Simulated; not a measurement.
Reactions of CH6ClGeNO (`C[NH][GeH]([OH])[Cl]`).

Calculated with an electronic-structure code (gas phase, PBE0-D4/def2-TZVP geometries, no zero-point term in ΔE). CCSD(T)/CBS is the MP2 limit (def2-TZVPP, def2-QZVPP) plus CCSD(T) − MP2 in def2-TZVPP, frozen cores. This one scheme is used for every species, atoms too. No spin–orbit coupling; open shells (•) take unrestricted orbitals. Spin–orbit coupling would lower the free atoms: a little for C, Cl, O; clearly for Ge. For Ge outer-core shells are correlated without core-valence functions, so the limit isn't a true one: a few kJ/mol of doubt a bond, and 10 to 20 or more in all where bonds break to atoms. Scalar relativity is left out up to krypton. One conformer a species, not always the lowest.

Q: Order these by ΔE at CCSD(T)/CBS, lowest first. (Best estimate.)
A. `C[NH][GeH]([OH])[Cl]` + CH₃OH → `C[NH][GeH]([Cl])[O]C` + H₂O
B. `C[NH][GeH]([OH])[Cl]` → `[CH3][Ge]([NH2])([OH])[Cl]`
C. `C[NH][GeH]([OH])[Cl]` + `CC(C)Cl` → `[OH][GeH]([Cl])[Cl]` + `CNC(C)C`
D. `C[NH][GeH]([OH])[Cl]` + `C=C[SiH2]O` → `C[NH][GeH2][Cl]` + `C=C(O)[SiH2]O`
E. `C[NH][GeH]([OH])[Cl]` + `BN=CF` → `C[NH][GeH]([F])[Cl]` + `BN=CO`
F. `C[NH][GeH]([OH])[Cl]` → C• + Cl• + Ge• + 6 H• + N• + O•
G. `C[NH][GeH]([OH])[Cl]` + `CCl` → `[OH][GeH]([Cl])[CH2]Cl` + CH₃NH₂
H. `C[NH][GeH]([OH])[Cl]` + H₂ → `C[NH][GeH2][Cl]` + H₂O

A: B (-0.94 eV), E (-0.54 eV), C (-0.45 eV), A (-0.04 eV), H (+0.17 eV), G (+0.38 eV), D (+1.06 eV), F (+39.45 eV).

Largest T1 diagnostic: 0.015, for `BN=CO`.

Wall times of runs on species here (2 to 16 atoms): PBE0-D4/def2-TZVPP single point (18 runs), 0.05 to 6.5 s each on 2 to 4 threads, plus one NVIDIA H100 GPU for one of the runs; PBE0-D4/def2-TZVP vibrational analysis (14 runs), 0.15 s to 4 min each on 2 to 4 threads, plus one NVIDIA H100 GPU for one of the runs. They ran on various AMD EPYC, Arm Neoverse and Intel Xeon processors (where recorded). Some hosts and some GPUs were shared with other jobs. The program was a development build.
